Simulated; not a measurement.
The structure below was handed to an optimiser as a first guess. ZnH2 (intended: bonds Zn1–H2, Zn1–H3), every atom displaced at random, sigma 0.10 A.

```xyz
3

Zn    -0.1446    -0.0432    -0.0842
H      0.4698    -1.4496     0.1318
H     -0.3251     1.4928    -0.0476
```
Charge 0, spin multiplicity 3.

Calculation: Hartree-Fock/def2-TZVP, unrestricted.

After 22 energy evaluations the energy has fallen by 59.8 kcal/mol and it ends as separated HZn + H (closest contact H2···H3 5.1 Å). Against the start: No longer counted as bonds: Zn1–H2 (1.55 → 5.83 Å). The end point (Cs): no bound minimum reached, the pieces drift apart (one soft mode between the pieces is left at 24i cm⁻¹, too small to mark a saddle point).

Final geometry:
```xyz
3

Zn    -1.7787     1.1573    -0.8851
H      2.1836    -2.6920     0.9732
H     -0.4048     1.5346    -0.0881
```

The triplet minimum with the intended bonds (Zn1–H2, Zn1–H3), a strongly bent C2v structure reached from another start, lies 3.11 kcal/mol higher at this level. At the end point <S²> = 2.02. The multiplicity was held at 3; this is an excited state of ZnH2, whose ground state, the linear singlet, was not computed here. Which piece holds the spin is not read from the run. Distances between the pieces and their soft modes are only loosely converged. Bonds are judged by distance (1.2 times the sum of covalent radii, 1.32 for bridging hydrogen, 1.5 where pieces are held stiffly; atoms across a flat four-ring of two O, N, S or halogen bridges, and doubly bridged s-block atoms, are not joined).
